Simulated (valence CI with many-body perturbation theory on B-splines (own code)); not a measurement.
## From CI to CI+MBPT in W IV

Level of theory: configuration interaction combined with many-body perturbation theory (CI+MBPT): three valence electrons over a frozen Dirac-Fock core [Xe] 4f14, a basis of 9 s, 9 p, 10 d, 8 f, 5 g, 3 h, 1 i functions for each j, with the one-electron correlation potential Σ1, the two-electron term Σ2, the three-electron term Σ3, Breit, model QED; selected CI, second order for the rest, scaled by the run's own slope (own B-spline code, finite nucleus).

Against 53 firmly paired measured levels this calculation errs by 1247 cm⁻¹ on average and by 2882 at most. With 11 doubtful pairs counted in, the figures over all 64 are 1259 and 2882. The measured levels come from a selection out of J. Phys. B 45, 035001 (2012).

Each rung adds one term. CI alone is the Dirac-Coulomb CI over the frozen core; QED comes last and gives the full result, which names the levels. Energies are above 5d3 4F_3/2 on the same rung, in cm⁻¹. A blank means that the level has no clear partner on that rung.

Names give the largest LS component (configuration and term), which can be under half, so a name can repeat, a term be missing and a line seem to break the LS rules; names also repeat where a configuration has a term twice. Letters in brackets count levels of one name in rising energy.

```
         Level  CI alone     Σ1     Σ2    Σ3  Breit   QED   Full
    5d3 4F_5/2      2893   +526   +111  +6.7    -91   +13   3459
    5d3 4F_7/2      5670   +884   +239  +5.7   -148   +22   6672
    5d3 4F_9/2      8025  +1048   +329   -10   -166   +26   9252
5d3 4P_3/2 [a]      9590   +520   +508  +122    -36   +17  10720
    5d3 4P_1/2     11058   +710   +394  +132    -67   +20  12247
    5d3 2G_7/2     13984  +1169   +492   -61   -153   +30  15461
    5d3 2H_9/2     15109  +1193   +149   -11   -163   +27  16304
    5d3 4P_5/2     16155  +1208   +371  -4.4   -169   +30  17590
    5d3 2P_1/2     16438  +1505   +874  +187   -184   +49  18868
5d3 4P_3/2 [b]     16788  +1415   +922  -8.9   -174   +41  18984
   5d3 2H_11/2     20951  +1556    +22  +4.6   -214   +35  22354
5d3 2D_5/2 [a]     20270  +1851  +1470   -56   -208   +56  23382
    5d3 2G_9/2     21914  +2041   +543   -28   -292   +53  24231
    5d3 2P_3/2     21722  +2290  +1801  +137   -283   +74  25740
    5d3 2F_5/2     25875  +1949   +900  +107   -130   +57  28757
    5d3 2F_7/2     26760  +1830   +602  +106   -175   +51  29173
 5d2.6s 4F_3/2     25914  +3007  +4688  +163   +142  +265  34178
 5d2.6s 4F_5/2     28427  +3078  +4549  +152    +92  +265  36562
 5d2.6s 4F_7/2     31346  +3734  +4926  +167    +14  +288  40475
5d3 2D_5/2 [b]                           +47   -186   +75  44636
 5d2.6s 4F_9/2     34918  +4227  +5136  +162    -60  +302  44686
    5d3 2D_3/2     41624  +2131  +1470   +16   -190   +55  45104
 5d2.6s 4P_1/2     38795  +3487  +4710  +168    +99  +278  47537
 5d2.6s 2F_5/2                           +66    +53  +249  47882
 5d2.6s 4P_3/2     40537  +3822  +4807  +159    +39  +287  49651
 5d2.6s 4P_5/2                   +4563   +73   -9.4  +255  51104
 5d2.6s 2D_3/2     44011  +4026  +5496   +46   +5.3  +279  53864
 5d2.6s 2F_7/2     45148  +3969  +5128   +38    -22  +259  54520
 5d2.6s 2D_5/2     47996  +4560  +5546   +57   -107  +297  58348
 5d2.6s 2G_9/2     49500  +4281  +4804   +67    -31  +287  58909
 5d2.6s 2G_7/2     50405  +4477  +5000   +65    -76  +289  60161
```

The middle columns are the shifts that each term adds.

(1) How does the ionisation energy move along the ladder, and which term matters most?

Results:

(1) CI alone 36.003, + Σ1 37.304, + Σ2 37.931, + Σ3 37.929, + Breit 37.931, + QED 37.938 eV. The largest step is Σ1, 1.301 eV. NIST lists 38.2 ± 0.4 eV (semi-empirical).

The run behind this needed 3.1 min of wall time on one thread of Intel Xeon at 2.3 GHz. The host was shared, so the time is rough.
